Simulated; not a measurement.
`Cl[SiH2]I` + `CCB(O)O[SiH3]` → `CC[SiH2]I` + `OB(Cl)O[SiH3]`  (redistribution)

Calculated with an electronic-structure code (gas phase, PBE0-D4/def2-TZVP geometries, no zero-point term in ΔE). CCSD(T)/CBS is the MP2 limit (def2-TZVPP, def2-QZVPP) plus CCSD(T) − MP2 in def2-TZVPP, frozen cores. Functionals use def2-TZVPP. B3LYP here is the variant with VWN-RPA as its local correlation; programs differ in this. Elements past krypton have def2 core potentials. For I outer-core shells are correlated without core-valence functions, which leaves a few kJ/mol of doubt a bond. Each species was taken in one conformer, which may not be the lowest.

```csv
level,ΔE (kcal/mol)
B3LYP-D4,2.4
r2SCAN,1.9
```

**Question.** What does CCSD(T)/CBS give? (An estimate is asked.)

**Answer.** The calculation gave: +2.5 kcal/mol. The listed levels differ from it by -0.1, -0.6 kcal/mol.

Largest T1 diagnostic among the species: 0.012.

CCSD(T)/CBS has its own doubt, a few kJ/mol and more with outer-core shells, so smaller differences from it don't rank the levels.

Wall times of runs on species here: CCSD(T)/def2-TZVPP single point (4 runs), 8.5 s to 4.4 min each. They ran on 2 to 4 threads of various AMD EPYC, Arm Neoverse and Intel Xeon processors (where recorded), plus one NVIDIA H100 GPU for one of the runs. Some shared hosts and GPUs; development build.
